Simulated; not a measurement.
B(Cl)(OH)2(NH3) (BClH5NO2), SMILES N.OB(O)Cl (of its parts, which are bonded in the computed structure), neutral, multiplicity 1.

Geometry: PBE0-D3(BJ)/def2-SVP. The values are those of a single conformer.

Two levels are set side by side: PBE/def2-SVPD and CAM-B3LYP/def2-SVPD. Energy differences of separate SCF runs at the same geometry; the states with an electron removed or added have multiplicity 2 and 2. Differences are taken from unrounded values.

| quantity | PBE |
|---|---|
| vertical ionisation energy (eV) | 9.62 |
| vertical singlet–triplet gap (eV) | 5.99 |

Task: These are the PBE values. What does CAM-B3LYP give? (The exact figures need the calculation; the answer reports its results.)

Result: 
```tsv
quantity	CAM-B3LYP	PBE minus CAM-B3LYP
vertical ionisation energy (eV)	10.40	-0.78
vertical singlet–triplet gap (eV)	7.08	-1.09
```
